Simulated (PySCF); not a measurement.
Positional isomers: naphthalene chloro+silyl. All species are isolated molecules in the gas phase. Strings in code marks are SMILES.

The T1 excitation (TDA) from two functionals at the same geometries (PBE0-D4/def2-SVP), both in PySCF: PBE-D3(BJ)/def2-TZVP and B3LYP-D3(BJ)/def2-TZVP. B3LYP has the VWN-RPA correlation part, as in Gaussian. Excitations are Tamm–Dancoff values on a coarser integration grid. The basis has no diffuse functions, so Rydberg states are missing or too high.

```tsv
species	B3LYP-D3(BJ)/def2-TZVP (eV)
`c1c(Cl)cc([SiH3])c2c1cccc2`	2.92
`[SiH3]c1ccc(Cl)c2ccccc12`	2.86
`c12c(cccc1c(ccc2)[SiH3])Cl`	2.87
`c1c2cc(ccc2c(cc1)[SiH3])Cl`	2.94
```

**Question.** What does PBE-D3(BJ)/def2-TZVP give for each?

**Answer.** 
- `c1c(Cl)cc([SiH3])c2c1cccc2`: 2.83
- `[SiH3]c1ccc(Cl)c2ccccc12`: 2.79
- `c12c(cccc1c(ccc2)[SiH3])Cl`: 2.78
- `c1c2cc(ccc2c(cc1)[SiH3])Cl`: 2.85
Over these rows, drawn at random from the members with no instability flagged (it was tested for open shells, ions and some series alone), PBE minus B3LYP-D3(BJ): mean -0.08 eV, from -0.08 eV to -0.08 eV.
